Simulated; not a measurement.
Results of a calculation; reference values are marked as such.
Species: the uranium ion U12+. Configuration: [Hg]. Level of theory: Dirac Kohn-Sham, LB94 model potential, spin-unpolarised, spherical densities, finite nucleus; Fermi nuclear charge, rms radius 5.8571 fm (a radial shooting solver on a logarithmic mesh with Libxc functionals).

Spin-orbit splittings of the eigenvalues, e(l+1/2) - e(l-1/2), with zeta = 2 splitting/(2l+1) and mean radii in bohr:

shell  occ.  splitting (eV)  zeta (eV)  <r> j=l-1/2  <r> j=l+1/2
2p        6            3855       2570      0.04565      0.05589
3p        6           887.3      591.6       0.1380       0.1563
3d       10           180.3      72.12       0.1348       0.1402
4p        6           230.2      153.5       0.3181       0.3546
4d       10           42.50      17.00       0.3511       0.3619
4f       14           11.19      3.197       0.3502       0.3555
5p        6           56.79      37.86       0.6860       0.7625
5d       10           8.760      3.504       0.8398       0.8638

The run behind this took 0.31 s of wall time on one thread (processor not recorded).
